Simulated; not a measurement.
Values are calculated unless marked as measured or tabulated.
Isoelectronic series with 6 electrons, each ion in its NIST ground configuration. Level of theory: scalar-relativistic Kohn-Sham, LDA (Slater exchange, Perdew-Wang correlation), spin-unpolarised, spherical densities, point nucleus (a radial shooting solver on a logarithmic mesh with Libxc functionals). Total energies (hartree) and mean radii <r> (bohr):

| ion | configuration | E (hartree) | 2p | 2s |
|---|---|---|---|---|
| Ti16+ | [He] 2s2 2p2 | -659.18583 | 0.2595 | 0.2998 |
| Zn24+ | [He] 2s2 2p2 | -1266.58188 | 0.1823 | 0.2121 |
| Sr32+ | [He] 2s2 2p2 | -2079.66013 | 0.1401 | 0.1631 |
| Pd40+ | [He] 2s2 2p2 | -3107.64634 | 0.1134 | 0.1317 |
| Xe48+ | [He] 2s2 2p2 | -4362.97059 | 0.09488 | 0.1097 |
| Sm56+ | [He] 2s2 2p2 | -5862.1152 | 0.08129 | 0.09326 |
| Yb64+ | [He] 2s2 2p2 | -7626.9121 | 0.07084 | 0.08044 |
| Pt72+ | [He] 2s2 2p2 | -9686.5832 | 0.06253 | 0.07007 |
| Rn80+ | [He] 2s2 2p2 | -12081.0877 | 0.05574 | 0.06140 |
| Pu88+ | [He] 2s2 2p2 | -14866.9491 | 0.05008 | 0.05396 |
| No96+ | [He] 2s2 2p2 | -18128.2392 | 0.04527 | 0.04740 |
| Ds104+ | [He] 2s2 2p2 | -21999.7409 | 0.04112 | 0.04145 |

Run times: 12 timed runs behind this took 0.06 to 0.08 s of wall time each (median 0.07 s), on one thread (processor not recorded).
